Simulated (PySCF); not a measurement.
**Worked example: entropy of an ideal gas**

Ga(H)2(F)(OH2) (FGaH₄O), SMILES O.[GaH2][F] (of its parts, which are bonded in the computed structure), neutral, multiplicity 1.

Geometry optimised at PBE-D3(BJ)/def2-TZVP.

PBE-D3(BJ)/def2-TZVP (PySCF) gives the harmonic wavenumbers 168, 266, 281, 354, 474, 557, 590, 640, 686, 738, 1580, 1927, 1961, 3478, 3718 cm⁻¹ and the rotational temperatures 0.4198, 0.3204, 0.1959 K. The molar mass is 108.75 g/mol, the symmetry number 1, the spin multiplicity 1.

Work out the entropy at 298.15 K and 1 atm in the rigid-rotor, harmonic-oscillator model.


Translation (Sackur–Tetrode at 1 atm): S = R[1.5 ln M + 2.5 ln T − 1.16487] = 167.2 J/(mol K).
Rotation: q = (√π/σ) T^1.5/√(θA θB θC) = 56200, S = R[ln q + 3/2] = 103.4 J/(mol K).
Vibration: with u = 1.4388 ν/T, each mode gives R[u/(e^u − 1) − ln(1 − e^−u)]:
```tsv
ν (cm⁻¹)	modes	u	S (J/(mol K))
168	1	0.81	10.28
266	1	1.28	6.79
281	1	1.36	6.39
354	1	1.71	4.80
474	1	2.29	3.04
557	1	2.69	2.22
590	1	2.85	1.95
640	1	3.09	1.61
686	1	3.31	1.35
738	1	3.56	1.11
1580	1	7.62	0.04
1927	1	9.30	0.01
1961	1	9.46	0.01
```
The stiffer modes add less than 0.005 each. Sum 39.6 J/(mol K).
Spin: R ln 1 = 0.0 J/(mol K).
Total 310.2 J/(mol K); the program's own thermochemistry gives 310.2. Translation makes up 54 % and vibration 13 %. Anharmonicity, hindered rotation and orbital degeneracy are left out.
